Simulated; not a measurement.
Reactions of CH₄BrFOSi, SMILES `OC(F)[SiH2]Br`.

Isolated molecules relaxed with PBE0-D4/def2-TZVP; ΔE leaves out vibrations. CCSD(T)/CBS is the MP2 limit (def2-TZVPP, def2-QZVPP) plus CCSD(T) − MP2 in def2-TZVPP, frozen cores. This one scheme is used for every species. Functionals use def2-TZVPP. For Br outer-core shells are correlated without core-valence functions, which leaves a few kJ/mol of doubt a bond. Scalar relativity is left out up to krypton. One conformer a species, not always the lowest.

```csv
reaction,CCSD/CBS(def2) (eV),ωB97M-V (eV),CCSD(T)/CBS(def2) (eV)
`OC(F)[SiH2]Br` + CH₄ → `C[SiH2]Br` + `OCF`,-0.32,-0.28,-0.30
`OC(F)[SiH2]Br` + `CC` → `CC[SiH2]Br` + `OCF`,-0.29,-0.26,-0.28
`OC(F)[SiH2]Br` + `N[SiH2]CCl` → `ClC[SiH2]Br` + `N[SiH2]C(O)F`,-0.03,-0.06,-0.05
`OC(F)[SiH2]Br` + HCl → `Cl[SiH2]Br` + `OCF`,-1.29,-1.25,-1.27
`OC(F)[SiH2]Br` + `BOC[SiH2]C` → `BOC[SiH2]Br` + `C[SiH2]C(O)F`,-0.06,-0.06,-0.06
```

Largest T1 diagnostic: 0.013, for `BOC[SiH2]C`.

Wall times of runs on species here: CCSD(T)/def2-TZVPP single point (14 runs), 0.25 s to 4.8 min each. They ran on 2 to 4 threads of various AMD EPYC, Arm Neoverse and Intel Xeon processors (where recorded). Some shared hosts; development build.
